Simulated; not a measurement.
Ionisation ladder of terbium, from Tb XLV to Tb LXV. Each ion is in the ground configuration listed by NIST, and IE = E(next ion) - E(this ion), with E = 0 for the bare nucleus. Calculated with a radial shooting solver on a logarithmic mesh with Libxc functionals: Dirac Kohn-Sham, PBE, spin-unpolarised, spherical densities, finite nucleus; open shells fill j = l - 1/2 first; Fermi nuclear charge, rms radius 5.06 fm.

| species | configuration | E (hartree) | IE, Delta-SCF (eV) | -e(HOMO) (eV) | HOMO | <r> HOMO (bohr) | IE, NIST (eV) | kind | error (eV) |
|---|---|---|---|---|---|---|---|---|---|
| Tb XLV | [Ar] 3d3 | -10099.6925 | 3576.6 | 3517.5 | 3d3/2 | 0.195 | 3573 | theory | +3.6 |
| Tb XLVI | [Ar] 3d2 | -9968.2541 | 3695.8 | 3636.0 | 3d3/2 | 0.193 | 3698 | theory | -2.2 |
| Tb XLVII | [Ar] 3d1 | -9832.4360 | 3816.3 | 3755.8 | 3d3/2 | 0.191 | 3814 | theory | +2.3 |
| Tb XLVIII | [Ar] | -9692.1895 | 4146.9 | 4094.3 | 3p3/2 | 0.220 | 4139 | theory | +7.9 |
| Tb XLIX | [Ne] 3s2 3p5 | -9539.7947 | 4252.4 | 4199.5 | 3p3/2 | 0.219 | 4242 | theory | +10.4 |
| Tb L | [Ne] 3s2 3p4 | -9383.5234 | 4358.3 | 4305.3 | 3p3/2 | 0.217 | 4355 | theory | +3.3 |
| Tb LI | [Ne] 3s2 3p3 | -9223.3583 | 4464.6 | 4411.4 | 3p3/2 | 0.216 | 4460 | theory | +4.6 |
| Tb LII | [Ne] 3s2 3p2 | -9059.2867 | 4773.8 | 4717.9 | 3p1/2 | 0.205 | 4760 | theory | +13.8 |
| Tb LIII | [Ne] 3s2 3p1 | -8883.8514 | 4885.8 | 4829.8 | 3p1/2 | 0.204 | 4877 | theory | +8.8 |
| Tb LIV | [Ne] 3s2 | -8704.3025 | 5123.1 | 5071.2 | 3s1/2 | 0.215 | 5103 | theory | +20.1 |
| Tb LV | [Ne] 3s1 | -8516.0332 | 5227.0 | 5174.8 | 3s1/2 | 0.214 | 5217 | theory | +10.0 |
| Tb LVI | [Ne] | -8323.9451 | 11695.3 | 11551.1 | 2p3/2 | 0.0810 | 11673 | theory | +22.3 |
| Tb LVII | [He] 2s2 2p5 | -7894.1511 | 11984.9 | 11839.8 | 2p3/2 | 0.0804 | 11957 | theory | +27.9 |
| Tb LVIII | [He] 2s2 2p4 | -7453.7143 | 12276.3 | 12130.3 | 2p3/2 | 0.0799 | 12272 | theory | +4.3 |
| Tb LIX | [He] 2s2 2p3 | -7002.5703 | 12569.0 | 12422.4 | 2p3/2 | 0.0794 | 12563 | theory | +6.0 |
| Tb LX | [He] 2s2 2p2 | -6540.6689 | 13700.5 | 13540.4 | 2p1/2 | 0.0725 | 13658 | theory | +42.5 |
| Tb LXI | [He] 2s2 2p1 | -6037.1845 | 14020.8 | 13860.7 | 2p1/2 | 0.0720 | 14003 | theory | +17.8 |
| Tb LXII | [He] 2s2 | -5521.9308 | 14484.2 | 14356.0 | 2s1/2 | 0.0866 | 14434 | theory | +50.2 |
| Tb LXIII | [He] 2s1 | -4989.6452 | 14734.0 | 14611.1 | 2s1/2 | 0.0862 | 14721.0 | theory | +13.0 |
| Tb LXIV | [He] | -4448.1794 | 60017 | 59478 | 1s1/2 | 0.0214 | 59741.1 | theory | +276.0 |
| Tb LXV | 1s1 | -2242.5906 | 61024 | 60548 | 1s1/2 | 0.0213 | 61050 | theory | -26.1 |

Reference values: NIST Atomic Spectra Database (exp. = measured, semi-emp. = semi-empirical, theory = theoretical value adopted there). The ionisation energy per charge of the ion left behind rises most, in proportion, at Tb LXIV ([He]), from 233.87 to 937.77 eV. Spin polarisation and multiplet splitting are left out, so open shells lie too high by an amount that depends on their filling.

Beside tabulated values, note that spin-unpolarised runs miss the spin-polarisation part of the exchange energy of open shells.

Cost: 21 timed runs behind this took 0.02 to 0.07 s of wall time each (median 0.05 s), on one thread (processor not recorded).
